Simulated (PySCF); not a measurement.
Cartesian coordinates in Å; atom numbers follow the order of the lines, from 1:
```xyz
14

Cu    0.705    0.333   -0.981
S     0.603    0.268    1.260
C     0.220   -1.468    1.594
C    -0.996    1.044    1.591
H    -0.615   -1.816    0.972
H    -0.012   -1.594    2.661
H     1.122   -2.045    1.349
H    -1.787    0.604    0.968
H    -1.244    0.941    2.657
H    -0.891    2.110    1.345
C     0.719    0.382   -2.929
F    -0.353   -0.229   -3.504
F     1.799   -0.216   -3.497
F     0.711    1.642   -3.441
```

Geometry: PBE0-D3(BJ)/def2-SVP; GIAO shifts from PySCF, gas phase, non-relativistic, averaged over equivalent atoms.

At PBE0/pcSseg-1 (pcSseg-2 on Cu) (229 basis functions, 2.3 min wall time on 1 thread of an AMD EPYC, shared host):
```csv
atoms,δ (ppm)
S2,-99.9
C11,148.7
C3/C4,22.3
H5/H6/H7/H8/H9/H10,2.26
F12/F13/F14,-44.0
```

Chemical shifts δ = σref − σ; CS2 for 33S (σref 495.66); TMS for 13C (σref 184.41) and 1H (σref 31.27); 19F (σref 177.25) against CFCl3, all at this level.

Question: Estimate the result of repeating the calculation with B3LYP/pcSseg-1 (pcSseg-2 on Cu).

Answer: 
```json
{"atoms": "S2", "δ at B3LYP/pcSseg-1 (pcSseg-2 on Cu)": "-76.7", "change": "+23.2"}
{"atoms": "C11", "δ at B3LYP/pcSseg-1 (pcSseg-2 on Cu)": "152.2", "change": "+3.5"}
{"atoms": "C3/C4", "δ at B3LYP/pcSseg-1 (pcSseg-2 on Cu)": "23.3", "change": "+1.0"}
{"atoms": "H5/H6/H7/H8/H9/H10", "δ at B3LYP/pcSseg-1 (pcSseg-2 on Cu)": "2.27", "change": "+0.01"}
{"atoms": "F12/F13/F14", "δ at B3LYP/pcSseg-1 (pcSseg-2 on Cu)": "-42.9", "change": "+1.1"}
```

References, each an isolated molecule treated in the same way: CS2 for 33S (σ = 485.41 ppm); 13C (σ = 179.24 ppm), 1H (σ = 31.38 ppm) vs TMS; CFCl3 for 19F (σ = 171.94 ppm).

The largest change is at S2 (sulfur bonded to 2 C, Cu). Cost: 229 basis functions, 84 s wall time on 1 thread of an AMD EPYC, shared host.

Unscaled 19F shifts against computed CFCl3 carry errors that often reach 10 to 50 ppm.
